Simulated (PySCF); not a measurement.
# Telling isomers of C6H12N2 apart by NMR

Fast rotation and ring inversion assumed for equivalent nuclei, no relativistic terms, a single conformation, in vacuum. Coordinates at the GFN2-xTB level; NMR shieldings at PBE0/pcSseg-1/GIAO; PySCF 2.14.

Shifts are taken against calculated references (same method and geometry level): $^{1}$H and $^{13}$C vs TMS. Where no couplings were computed, multiplicities follow the n + 1 count of equivalent neighbours, and m marks all less simple cases (inequivalent or close neighbours, rings, F or P nearby). Shifts are as computed. Against solution values, carbons near 30 ppm lie about +3 ppm off and those near 130 ppm about +5 ppm. Of 1211 compounds with measured shifts, 218 miss one by over three times the rms of a fit or turn the order of signals round; such compounds aren't used in these exercises. OH and NH positions are gas-phase values without hydrogen bonding to other molecules.

(1) Tabulate the signals of `CCN1CCC(C)=N1`, `C=C/C=N\NC(C)C` and their relative energies.

(2) What is the quickest way to tell CCN1CCC(C)=N1 from C=C/C=N\NC(C)C?

Answers

(1) 
```tsv
SMILES	carbon types	δC	δH	E rel. (kcal/mol)
CCN1CCC(C)=N1	1×C 3×CH2 2×CH3	143.5, 48.8, 48.3, 40.0, 18.4, 9.3	3.40 (q, 2H), 3.36 (m, 2H), 2.68 (m, 2H), 2.00 (s, 3H), 0.88 (t, 3H)	0.0
C=C/C=N\NC(C)C	3×CH 1×CH2 2×CH3	131.9, 128.7, 122.9, 52.7, 23.2	6.70 (m, 1H), 6.64 (m, 1H), 5.65 (br s, 1H), 5.48 (m, 1H), 5.42 (m, 1H), 3.46 (sept, 1H), 1.28 (d, 6H)	19.7
```

Energies are electronic energies at PBE0/pcSseg-1 on these geometries, without zero-point or thermal terms, each for the one conformer computed, which needn't be the lowest.

(2) Count the carbon signals: 6 against 5. The first has a C=N carbon (C) at 143.5 ppm, the second a C=N carbon (CH) at 131.9 ppm. In the proton spectra the most deshielded non-exchanging signals are 3.40 (q, 2H) and 6.70 (m, 1H).

Time and hardware: of two timed runs behind this (PBE0/pcSseg-1 NMR shielding; inputs of 20 atoms), the shorter took 31 s of wall time and the longer 92 s, on one thread of Arm Neoverse V2 (where recorded). Some hosts were shared, so the times are rough.
